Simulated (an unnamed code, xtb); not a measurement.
Two structures of AlH6PSn

Structure X is a singlet given by its coordinates and structure Y is a singlet given by its coordinates. Both are isolated molecules in the gas phase, relaxed with PBE0-D3(BJ)/def2-SVP.

X (Å):

```xyz
9

Al   -0.5836   -0.1235    1.0669
P     1.1653    0.3773   -0.4947
Sn    2.5342   -0.4824    1.6006
H    -1.2272    1.1877    1.6843
H    -1.3403   -1.4451    0.6127
H     0.6685   -0.7087    2.1606
H     1.4101    1.7043   -0.9075
H     1.2733   -0.3626   -1.6927
H     2.3357    1.2074    2.1224
```

Close contacts (Å): Al1–P2 2.40, Al1–Sn3 3.18, P2–Sn3 2.65, Al1–H4 1.59, Al1–H5 1.59, Al1–H6 1.76, P2–H7 1.41, P2–H8 1.41, Sn3–H6 1.96, Sn3–H9 1.78.

Y (Å):

```yaml
atoms:
  - { symbol: Al, position_ang: [-1.0456, 0.4962, 0.5745] }
  - { symbol: P, position_ang: [2.6209, 0.1492, -0.0976] }
  - { symbol: Sn, position_ang: [1.1276, -1.0307, 1.6824] }
  - { symbol: H, position_ang: [-0.7275, 1.4558, -0.6457] }
  - { symbol: H, position_ang: [-2.4522, 0.3254, 1.2909] }
  - { symbol: H, position_ang: [-0.3423, -1.0893, 0.3662] }
  - { symbol: H, position_ang: [0.1684, 0.6647, 1.8428] }
  - { symbol: H, position_ang: [3.1036, 1.0555, 0.9014] }
  - { symbol: H, position_ang: [3.6890, -0.7747, 0.1426] }
```

Close contacts (Å): Al1–Sn3 2.88, P2–Sn3 2.61, Al1–H4 1.58, Al1–H5 1.59, Al1–H6 1.75, Al1–H7 1.76, P2–H8 1.43, P2–H9 1.43, Sn3–H6 1.97, Sn3–H7 1.95.

Energies in hartree; the thermal terms are from PBE0-D3(BJ)/def2-SVP harmonic frequencies (ideal gas, rigid rotor, one conformer each, 298.15 K, 1 atm) and include the zero-point energy:

```
                               X           Y
E, CCSD(T)/def2-TZVP  −800.139056  −800.134021
   zero-point energy     0.045729     0.045786
        H(298 K) − E     0.053519     0.053815
        G(298 K) − E     0.014202     0.012831
```

**Question.** Work out ΔE, ΔE₀, ΔH and ΔG for X → Y in kcal/mol (1 Eh = 627.51 kcal/mol) and the equilibrium ratio [Y]/[X].

**Answer.** 1. ΔE = −800.134021 − (−800.139056) = +0.005035 Eh = +3.16 kcal/mol.
2. ΔE₀ = ΔE + ΔZPE = +0.005035 + (+0.000057) Eh = +3.20 kcal/mol.
3. ΔH = ΔE + (+0.000296) Eh = +3.35 kcal/mol.
4. ΔG = ΔE + (−0.001371) Eh = +2.30 kcal/mol, so ΔS = (ΔH − ΔG)/T = +14.7 J/(mol K).
5. kT = 0.9442 mEh, so K = [Y]/[X] = exp(−ΔG/kT) = exp(−3.88) ≈ 0.021.

Structure X is favoured at this temperature. An error of 1 kcal/mol in ΔG would change K by a factor of 5.4. Mirror images and further conformers aren't counted.

Other levels gave ΔE = +5.6 (PBE0-D3(BJ)/def2-SVP); +4.6 (HF/def2-TZVP); +3.4 (MP2/def2-TZVP) kcal/mol. The correlated steps freeze 14 core orbitals; the filled d shell of Sn is correlated, in a basis made for valence electrons. Atoms past krypton carry core potentials in the def2 sets, without spin–orbit terms. Programs: unnamed code.
